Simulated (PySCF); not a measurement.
Isomers of C5H9NO.

All values: CAM-B3LYP/def2-SVPD (PySCF) at PBE0-D3(BJ)/def2-SVP geometries, gas phase, one conformer each. Core orbitals are frozen in the response; Δα² is half the sum of the squared differences of the principal polarisabilities.

**Question.** Rank by HOMO energy, lowest first.
A. `[CH3:1][C:2]([CH3:3])=[CH:4][C:5]([NH2:6])=[O:7]` with C2–C4–C5–N6 179°, C4–C5–N6–H 2° and 179°
B. `CC(C)(C)N=C=O` (tert-butyl isocyanate)
C. `[CH3:1][CH2:2]/[CH:3]=[CH:4]/[C:5]([NH2:6])=[O:7]` with C1–C2–C3–C4 -120°, C3–C4–C5–N6 -179°, C4–C5–N6–H 0° and 180°
D. `[H]/[N:7]=[CH:6]/[O:5][CH2:4][C:2](=[CH2:1])[CH3:3]` with C1–C2–C4–O5 -126°, C2–C4–O5–C6 -179°, C4–O5–C6–N7 0°

**Answer.** B (-9.39 eV), C (-8.88 eV), D (-8.71 eV), A (-8.56 eV).

**Question.** Rank by dipole moment, highest first.
A. `[CH3:1][O:2][C:3]1=[N:4][CH2:5][CH2:6][CH2:7]1` with C1–O2–C3–N4 -1°, C3–N4–C5–C6 15°, N4–C5–C6–C7 -23°, C5–C6–C7–C3 21°, O2–C3–C7–C6 167°
B. `[O:1]=[C:2]1[CH2:3][CH2:4][CH2:5][CH2:6][NH:7]1` with O1–C2–C3–C4 161°, C2–C3–C4–C5 47°, C3–C4–C5–C6 -61°, C4–C5–C6–N7 49° (delta-valerolactam)
C. `[CH3:1][C:2](=[O:3])[N:4]=[C:5]([CH3:6])[CH3:7]` with C1–C2–N4–C5 117°
D. `[CH3:1][C:2]([CH3:3])=[CH:4][C:5]([NH2:6])=[O:7]` with C2–C4–C5–N6 179°, C4–C5–N6–H 2° and 179° (3-methylbut-2-enamide)

**Answer.** B (4.42 D), C (3.80 D), D (3.35 D), A (1.01 D).

All values together:

| SMILES | μ (D) | HOMO (eV) | LUMO (eV) | α (Å³) | Δα (Å³) | ΔSCF removal energy (eV) |
| --- | --- | --- | --- | --- | --- | --- |
| CC(C)(C)N=C=O | 3.37 | -9.39 | 0.86 | 10.51 | 3.90 | – |
| [H]/N=C/OCC(=C)C | 1.07 | -8.71 | 1.25 | 11.07 | 4.57 | 9.53 |
| CC(C)=CC(N)=O | 3.35 | -8.56 | 0.34 | 11.28 | 6.36 | – |
| COC1=NCCC1 | 1.01 | -8.55 | 1.35 | 10.23 | 3.50 | – |
| CC/C=C/C(N)=O | 3.71 | -8.88 | 0.20 | 11.32 | 6.40 | – |
| O=C1CCCCN1 | 4.42 | -8.61 | 1.02 | 10.12 | 3.18 | 9.43 |
| CC(=O)N=C(C)C | 3.80 | -8.60 | 0.36 | 10.83 | 4.22 | – |

Conformers: `[H]/[N:7]=[CH:6]/[O:5][CH2:4][C:2](=[CH2:1])[CH3:3]` with C1–C2–C4–O5 -126°, C2–C4–O5–C6 -179°, C4–O5–C6–N7 0°; `[CH3:1][C:2]([CH3:3])=[CH:4][C:5]([NH2:6])=[O:7]` with C2–C4–C5–N6 179°, C4–C5–N6–H 2° and 179°; `[CH3:1][O:2][C:3]1=[N:4][CH2:5][CH2:6][CH2:7]1` with C1–O2–C3–N4 -1°, C3–N4–C5–C6 15°, N4–C5–C6–C7 -23°, C5–C6–C7–C3 21°, O2–C3–C7–C6 167°; `[CH3:1][CH2:2]/[CH:3]=[CH:4]/[C:5]([NH2:6])=[O:7]` with C1–C2–C3–C4 -120°, C3–C4–C5–N6 -179°, C4–C5–N6–H 0° and 180°; `[O:1]=[C:2]1[CH2:3][CH2:4][CH2:5][CH2:6][NH:7]1` with O1–C2–C3–C4 161°, C2–C3–C4–C5 47°, C3–C4–C5–C6 -61°, C4–C5–C6–N7 49°; `[CH3:1][C:2](=[O:3])[N:4]=[C:5]([CH3:6])[CH3:7]` with C1–C2–N4–C5 117°.

A dash marks a removal energy that wasn't run or isn't settled.

Time and hardware: 7 timed runs behind this (TDDFT CAM-B3LYP/def2-SVPD; inputs of 16 atoms) took 31 s to 4.7 min of wall time each (median 44 s), on one thread of various Arm Neoverse and Intel Xeon processors (where recorded). Some hosts were shared with other jobs.
